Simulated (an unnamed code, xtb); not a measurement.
**Two structures of CHF2KS**

Structure a is a singlet given by its coordinates and structure b is a singlet given by its coordinates. Both are isolated molecules in the gas phase, relaxed with PBE0-D3(BJ)/def2-SVP.

a (Å):

```xyz
6

C     0.7546   -1.0954   -1.8779
F     0.7988   -2.4927   -1.6612
F     0.8759   -0.6341   -0.5462
K    -1.3904   -2.0132   -0.2009
S    -0.6939   -0.5601   -2.6701
H     1.7060   -0.8403   -2.3692
```

Close contacts (Å): C1–F2 1.41, C1–F3 1.41, C1–K4 2.87, C1–S5 1.74, F2–K4 2.67, F3–K4 2.68, K4–S5 2.95, C1–H6 1.10.

b (Å):

```csv
atom,x (Å),y (Å),z (Å)
C,-0.4388,0.5505,-1.6536
F,-1.7936,-1.4133,-3.7549
F,-1.3319,1.5958,-1.5281
K,-3.2525,0.2542,-3.3048
S,-0.9211,-0.9611,-1.7386
H,0.5612,0.9604,-1.8415
```

Close contacts (Å): C1–F3 1.38, C1–S5 1.59, F2–K4 2.26, F3–K4 2.94, K4–S5 3.06, C1–H6 1.10.

Q: Estimate E(b) − E(a) at the level CCSD(T)/def2-SVP + ΔMP2/def2-TZVPP.

A: Calculated at CCSD(T)/def2-SVP + ΔMP2/def2-TZVPP: E(b) − E(a) = +0.887 eV, so structure a lies lower.

How the difference moves with the method:

```tsv
level	geometry	E(b) − E(a) (eV)	departure from the last row (eV)	job, with rough time for the two
PBE0-D3(BJ)/def2-SVP	PBE0-D3(BJ)/def2-SVP	+1.204	+0.317	optimisation, 77 s
HF/def2-SVP	PBE0-D3(BJ)/def2-SVP	+1.639	+0.752	part of the CCSD(T) run
MP2/def2-SVP	PBE0-D3(BJ)/def2-SVP	+1.069	+0.182	part of the CCSD(T) run
CCSD(T)/def2-SVP	PBE0-D3(BJ)/def2-SVP	+1.063	+0.176	single point
CCSD(T)/def2-SVP + ΔMP2/def2-TZVPP	PBE0-D3(BJ)/def2-SVP	+0.887		single point, 33 s
```

None of the levels shown reverses the order. The largest departure from CCSD(T)/def2-SVP + ΔMP2/def2-TZVPP is that of HF/def2-SVP, 0.752 eV. Levels run at GFN2-xTB geometries aren't shown. The last row adds to CCSD(T) the change of the MP2 difference between the two basis sets, here −0.176 eV, a large step that makes the value less sure.

With harmonic frequencies from PBE0-D3(BJ)/def2-SVP (ideal gas, rigid rotor, one conformer each, 298.15 K, 1 atm): on the last row, ΔE + ΔZPE = +0.819, ΔH = +0.845, ΔG = +0.777 eV.

The correlated steps freeze 13 core orbitals; the last core shell of K is correlated, in a basis made for valence electrons. Mirror images aren't counted in ΔG. Programs: unnamed code; the last row on 1 thread of Arm Neoverse V2 on a shared host.

Run times (inputs of 6 atoms): on one thread of Arm Neoverse V2. The machines were shared, and the unnamed code was a development build.
